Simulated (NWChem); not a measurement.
System: C4H8NO, doublet; SMILES [N]1CCOCC1

Excerpt of the output:

```
             Northwest Computational Chemistry Package (NWChem) 7.3.0
             --------------------------------------------------------

                             Geometry "geometry" -> ""
                             -------------------------

 Output coordinates in angstroms (scale by  1.889725989 to convert to a.u.)

  No.       Tag          Charge          X              Y              Z
 ---- ---------------- ---------- -------------- -------------- --------------
    1 C                    6.0000     1.14143500    -0.72006600     0.31855800
    2 C                    6.0000     1.14280700     0.65563900    -0.33282900
    3 O                    8.0000     0.00378300     1.41206700    -0.00044900
    4 C                    6.0000    -1.13899700     0.66179100     0.33290400
    5 C                    6.0000    -1.14551100    -0.71388700    -0.31847300
    6 N                    7.0000    -0.00406200    -1.52312500    -0.00045700
    7 H                    1.0000     2.06320200    -1.27302300     0.06686900
    8 H                    1.0000     1.16825500    -0.59793400     1.42372200
    9 H                    1.0000     2.02865100     1.23091400    -0.01790700
   10 H                    1.0000     1.21485400     0.52990900    -1.43227400
   11 H                    1.0000    -1.21091800     0.53645800     1.43241400
   12 H                    1.0000    -2.02194600     1.24183800     0.01863900
   13 H                    1.0000    -2.07000400    -1.26198000    -0.06609500
   14 H                    1.0000    -1.17257200    -0.59167900    -1.42361900

 Effective nuclear repulsion energy (a.u.)     252.9512262593

  xc_inp: hfexch multiplicative factor not found.

                                 NWChem DFT Module
                                 -----------------

 Summary of "ao basis" -> "ao basis" (spherical)
 ------------------------------------------------------------------------------
       Tag                 Description            Shells   Functions and Types
 ---------------- ------------------------------  ------  ---------------------
 C                           6-31g*                  6       14   3s2p1d
 O                           6-31g*                  6       14   3s2p1d
 N                           6-31g*                  6       14   3s2p1d
 H                           6-31g*                  2        2   2s

            General Information
            -------------------
          SCF calculation type: DFT
          Wavefunction type:  spin polarized.
          No. of atoms     :    14
          No. of electrons :    47
           Alpha electrons :    24
            Beta electrons :    23
          Charge           :     0
          Spin multiplicity:     2
          Use of symmetry is: off; symmetry adaption is: off
          Maximum number of iterations: 150
          AO basis - number of functions:   100
                     number of shells:    52
          Convergence on energy requested:  1.00D-06
          Convergence on density requested:  1.00D-05
          Convergence on gradient requested:  5.00D-04

              XC Information
              --------------
                     Hartree-Fock (Exact) Exchange  1.000

      Superposition of Atomic Density Guess
      -------------------------------------

 Sum of atomic energies:        -283.67496738

      Non-variational initial energy
      ------------------------------

 Total energy =    -287.328331
 1-e energy   =    -885.618699
 2-e energy   =     345.339141
 HOMO         =      -0.186217
 LUMO         =       0.144416

     ---------------------------------------------
      Total Density - Mulliken Population Analysis
     ---------------------------------------------

    Atom       Charge   Shell Charges
 -----------   ------   -------------------------------------------------------
    1 C    6     6.24   2.00  0.71  1.90  0.59  0.99  0.05
    2 C    6     5.99   2.00  0.69  1.79  0.57  0.87  0.06
    3 O    8     8.69   2.00  0.92  3.02  0.91  1.82  0.02
    4 C    6     5.99   2.00  0.69  1.79  0.57  0.88  0.06
    5 C    6     6.24   2.00  0.71  1.90  0.59  0.99  0.05
    6 N    7     7.51   2.00  0.86  2.30  0.90  1.42  0.03
    7 H    1     0.78   0.47  0.31
    8 H    1     0.76   0.45  0.31
    9 H    1     0.81   0.48  0.33
   10 H    1     0.82   0.48  0.34
   11 H    1     0.82   0.48  0.34
   12 H    1     0.81   0.48  0.33
   13 H    1     0.78   0.47  0.31
   14 H    1     0.76   0.45  0.31

     --------------------------------------------
      Spin Density - Mulliken Population Analysis
     --------------------------------------------

    Atom       Charge   Shell Charges
 -----------   ------   -------------------------------------------------------
    1 C    6     0.04   0.00  0.00  0.02  0.00  0.00  0.01
    2 C    6     0.02   0.00  0.00  0.01 -0.00  0.01  0.00
    3 O    8     0.01   0.00  0.00  0.00  0.00  0.00  0.00
    4 C    6     0.02   0.00  0.00  0.01 -0.00  0.01  0.00
    5 C    6     0.04   0.00  0.00  0.02  0.00  0.00  0.01
    6 N    7     0.66   0.00 -0.00  0.39 -0.00  0.26 -0.00
    7 H    1     0.02   0.01  0.01
    8 H    1     0.08   0.04  0.04
    9 H    1     0.00   0.00  0.00
   10 H    1     0.01   0.00  0.01
   11 H    1     0.01   0.00  0.01
   12 H    1     0.00   0.00  0.00
   13 H    1     0.02   0.01  0.01
   14 H    1     0.08   0.04  0.04

   convergence    iter        energy       DeltaE   RMS-Dens  Diis-err
 ---------------- ----- ----------------- --------- --------- ---------
 d= 0,ls=0.0,diis     1   -285.2494228140 -5.38D+02  2.62D-03  1.45D-01
                                                     3.05D-03  1.72D-01
 d= 0,ls=0.0,diis     2   -285.3478005394 -9.84D-02  1.47D-03  4.03D-02
                                                     1.24D-03  3.16D-02
 d= 0,ls=0.0,diis     3   -285.3673149386 -1.95D-02  6.34D-04  2.84D-03
                                                     7.32D-04  6.32D-03
 d= 0,ls=0.0,diis     4   -285.3721405395 -4.83D-03  2.11D-04  1.87D-04
                                                     2.63D-04  4.99D-04
 d= 0,ls=0.0,diis     5   -285.3726538490 -5.13D-04  1.16D-04  1.10D-04
                                                     9.37D-05  5.93D-05
  Resetting Diis
 d= 0,ls=0.0,diis     6   -285.3727460815 -9.22D-05  4.84D-05  9.03D-06
                                                     4.69D-05  1.27D-05
 d= 0,ls=0.0,diis     7   -285.3727621493 -1.61D-05  1.26D-05  1.83D-06
                                                     1.42D-05  1.79D-06
 d= 0,ls=0.0,diis     8   -285.3727643328 -2.18D-06  1.68D-05  6.14D-07
                                                     2.08D-05  9.22D-07
 d= 0,ls=0.0,diis     9   -285.3727658600 -1.53D-06  6.68D-06  1.71D-07
                                                     6.18D-06  5.57D-08
 d= 0,ls=0.0,diis    10   -285.3727660226 -1.63D-07  2.07D-06  9.94D-09
                                                     1.87D-06  1.35D-08

         Total DFT energy =     -285.372766022590
      One electron energy =     -889.215927676400
           Coulomb energy =      389.419085398439
    Exchange-Corr. energy =      -38.527150003910
 Nuclear repulsion energy =      252.951226259280

 Numeric. integr. density =        0.000000000000

                    DFT Final Alpha Molecular Orbital Analysis
                    ------------------------------------------

[...]

                     NWChem Electrostatic Potential Fit Module
                     -----------------------------------------

 Atom parameters

 Number of atoms is                                   14
 Number of basis functions is                        100

 Grid parameters

 Maximum number of grid points is                  45271
 Number of grid points is                          45270
 Grid range                                     0.300000 nm
 Grid spacing                                   0.020000 nm
 Probe radius                                   0.070000 nm
 Atom radius factor                             1.000000

 Atomic radii

    1    0.100000
    6    0.147000
    7    0.140000
    8    0.136000
 FASTESP  F
  using M.O. file = ./job.movecs

    Atom              Coordinates                           Charge

                                                  ESP

    1 C     0.114144   -0.072007    0.031856    0.534962
    2 C     0.114281    0.065564   -0.033283    0.179392
    3 O     0.000378    0.141207   -0.000045   -0.488576
    4 C    -0.113900    0.066179    0.033290    0.191392
    5 C    -0.114551   -0.071389   -0.031847    0.523308
    6 N    -0.000406   -0.152313   -0.000046   -0.622757
    7 H     0.206320   -0.127302    0.006687   -0.098660
    8 H     0.116826   -0.059793    0.142372   -0.051500
    9 H     0.202865    0.123091   -0.001791   -0.017727
   10 H     0.121485    0.052991   -0.143227    0.009037
   11 H    -0.121092    0.053646    0.143241    0.006510
   12 H    -0.202195    0.124184    0.001864   -0.021081
   13 H    -0.207000   -0.126198   -0.006610   -0.095214
   14 H    -0.117257   -0.059168   -0.142362   -0.049086
                                            ------------
                                               -0.000000

 Dipole moment                                  0.018968

 Quadrupole moment Qxx                         13.076577
                   Qyy                        -17.704229
                   Qzz                          4.627653

 RMS deviation kJ/mol                           0.072851

 RRMS %                                        37.109388
```

Level: UHF/6-31G* (spherical d). The geometry was optimised at PBE0/def2-SVP, spin-unrestricted. Not confirmed as a minimum by frequencies. No stability test was run on the SCF state.

Problem. Which NWChem input produces such a log?

Solution. One answer among several that fit: the input that was run:
```
start job
memory heap 200 mb stack 900 mb global 1100 mb
geometry units angstroms noautosym nocenter noautoz
  C      1.141435    -0.720066     0.318558
  C      1.142807     0.655639    -0.332829
  O      0.003783     1.412067    -0.000449
  C     -1.138997     0.661791     0.332904
  C     -1.145511    -0.713887    -0.318473
  N     -0.004062    -1.523125    -0.000457
  H      2.063202    -1.273023     0.066869
  H      1.168255    -0.597934     1.423722
  H      2.028651     1.230914    -0.017907
  H      1.214854     0.529909    -1.432274
  H     -1.210918     0.536458     1.432414
  H     -2.021946     1.241838     0.018639
  H     -2.070004    -1.261980    -0.066095
  H     -1.172572    -0.591679    -1.423619
end
basis spherical
  C library 6-31g*
  O library 6-31g*
  N library 6-31g*
  H library 6-31g*
end
dft
  odft
  mult 2
  xc hfexch
  iterations 150
  mulliken
end
task dft energy
esp
  recalculate
  probe 0.07
  range 0.3
  factor 1.0
  spacing 0.02
end
task esp
```
